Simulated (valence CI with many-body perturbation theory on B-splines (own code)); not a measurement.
No⁷¹⁺: calculated level list

Computed by relativistic CI+MBPT: three valence electrons over a frozen Dirac-Fock core [Ar] 3d10, radial functions for each j: 11 s, 11 p, 10 d, 8 f, 5 g, 2 h, with the one-electron correlation potential Σ1, the two-electron term Σ2, the three-electron term Σ3, Breit, model QED; selected CI, second order for the rest, scaled by the run's own slope (own B-spline code, finite nucleus).

The last digits are not significant, and no measured levels were compared; by estimate large intervals hold to a few tenths of a per cent, small ones and those within an open d or f shell to about a per cent.

Levels 1 to 45 of 185, with energies above the lowest level, (4s^2 4p1/2) J=1/2. "Leading %" is the weight of the configuration and term that name the level; weights of strongly mixed levels are sums over their largest components and can fall short. In the jj column 3d3/2^4 stands for four electrons in 3d with j = 3/2.

```tsv
No.	Configuration	Term	J	E (eV)	Leading %	g	Leading jj
1	4s²4p	²P°	1/2	0.0	100	0.649	4s^2 4p1/2 (100 %)
2	4s4p²	⁴P	1/2	179.7	48	2.043	4s 4p1/2^2 (100 %)
3	4s²4p	²P°	3/2	559.9	100	1.322	4s^2 4p3/2 (100 %)
4	4s4p²	⁴P	3/2	716.4	88	1.619	4s 4p1/2 4p3/2 (100 %)
5	4s4p²	²D	5/2	730.6	64	1.328	4s 4p1/2 4p3/2 (99 %)
6	4s4p²	²D	3/2	748.4	55	1.011	4s 4p1/2 4p3/2 (95 %)
7	4s4p²	²P	1/2	751.2	68	1.297	4s 4p1/2 4p3/2 (100 %)
8	4s²4d	²D	3/2	827.7	95	0.799	4s^2 4d3/2 (95 %)
9	4p³	²P°	3/2	927.0	46	1.308	4p1/2^2 4p3/2 (94 %)
10	4s²4d	²D	5/2	933.6	99	1.192	4s^2 4d5/2 (99 %)
11	4s4p4d	⁴F°	3/2	970.6	76	0.513	4s 4p1/2 4d3/2 (98 %)
12	4s4p4d	⁴F°	5/2	984.2	39	1.012	4s 4p1/2 4d3/2 (99 %)
13	4s4p4d	⁴D°	1/2	1004.8	53	0.421	4s 4p1/2 4d3/2 (100 %)
14	4s4p4d	²P°	3/2	1009.0	31	1.240	4s 4p1/2 4d3/2 (96 %)
15	4s4p4d	⁴P°	5/2	1092.0	39	1.355	4s 4p1/2 4d5/2 (100 %)
16	4s4p4d	²F°	7/2	1103.1	40	1.230	4s 4p1/2 4d5/2 (99 %)
17	4s4p4d	²F°	5/2	1112.3	51	1.032	4s 4p1/2 4d5/2 (99 %)
18	4s4p4d	²P°	3/2	1114.7	39	1.117	4s 4p1/2 4d5/2 (97 %)
19	4p²4d	²D	3/2	1176.1	43	0.782	4p1/2^2 4d3/2 (99 %)
20	4s²4f	²F°	5/2	1203.7	99	0.848	4s^2 4f5/2 (99 %)
21	4s²4f	²F°	7/2	1238.7	98	1.135	4s^2 4f7/2 (98 %)
22	4s4p²	⁴P	5/2	1283.6	64	1.443	4s 4p3/2^2 (99 %)
23	4p²4d	²D	5/2	1295.4	35	1.188	4p1/2^2 4d5/2 (97 %)
24	4s4p²	²S	1/2	1310.3	67	1.957	4s 4p3/2^2 (100 %)
25	4s4p²	²P	3/2	1314.8	58	1.189	4s 4p3/2^2 (99 %)
26	4s4p4f	⁴G	5/2	1360.4	67	0.699	4s 4p1/2 4f5/2 (99 %)
27	4s4p4f	⁴G	7/2	1372.0	38	0.992	4s 4p1/2 4f5/2 (98 %)
28	4s4p4f	²D	5/2	1379.4	30	1.061	4s 4p1/2 4f5/2 (98 %)
29	4s4p4f	⁴F	3/2	1380.2	48	0.649	4s 4p1/2 4f5/2 (99 %)
30	4s4p4f	⁴D	7/2	1398.0	38	1.220	4s 4p1/2 4f7/2 (99 %)
31	4s4p4f	²G	9/2	1409.8	41	1.179	4s 4p1/2 4f7/2 (100 %)
32	4s4p4f	²G	7/2	1413.7	44	1.052	4s 4p1/2 4f7/2 (99 %)
33	4s4p4f	²D	5/2	1416.1	42	1.064	4s 4p1/2 4f7/2 (96 %)
34	4p³	⁴S°	3/2	1479.7	54	1.446	4p1/2 4p3/2^2 (98 %)
35	4p³	²D°	5/2	1481.5	91	1.181	4p1/2 4p3/2^2 (91 %)
36	4p³	²P°	1/2	1494.6	94	0.655	4p1/2 4p3/2^2 (94 %)
37	4s4p4d	⁴D°	3/2	1544.0	45	1.273	4s 4p3/2 4d3/2 (100 %)
38	4s4p4d	⁴P°	1/2	1544.4	83	2.210	4s 4p3/2 4d3/2 (99 %)
39	4s4p4d	⁴D°	5/2	1545.0	43	1.221	4s 4p3/2 4d3/2 (95 %)
40	4s4p4d	²F°	7/2	1551.2	43	1.211	4s 4p3/2 4d3/2 (98 %)
41	4p²4f	²F°	5/2	1563.6	41	0.846	4p1/2^2 4f5/2 (99 %)
42	4s4p4d	²D°	3/2	1570.4	60	0.980	4s 4p3/2 4d3/2 (96 %)
43	4s4p4d	²F°	5/2	1577.2	64	0.954	4s 4p3/2 4d3/2 (96 %)
44	4s4p4d	²P°	1/2	1579.3	69	0.582	4s 4p3/2 4d3/2 (95 %)
45	4p²4f	²F°	7/2	1601.1	37	1.134	4p1/2^2 4f7/2 (99 %)
```

The ionisation energy to 4s² ¹S0 of the next ion comes out as 5853.9 eV (NIST: 5850 ± 60 eV (theoretical)). All 185 levels together are meant to be complete up to 2386.6 eV.

The calculation behind this took 2 min on one thread of Arm Neoverse V1. The host was shared with other jobs, which can slow a run.
